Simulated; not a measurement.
The gradient vanishes at this geometry of GaCl2.

```xyz
3

Ga     0.5002    -0.0088     0.5285
Cl     1.1114     0.2907    -1.5484
Cl    -1.6118    -0.2820     1.0199
```
Charge 0, spin multiplicity 2.

**Question.** A frequency calculation with PBE/def2-TZVP, unrestricted as run follows. What does it show?

**Answer.** Minimum. Modes (cm⁻¹): 106, 345, 396. At this point <S²> = 0.75.
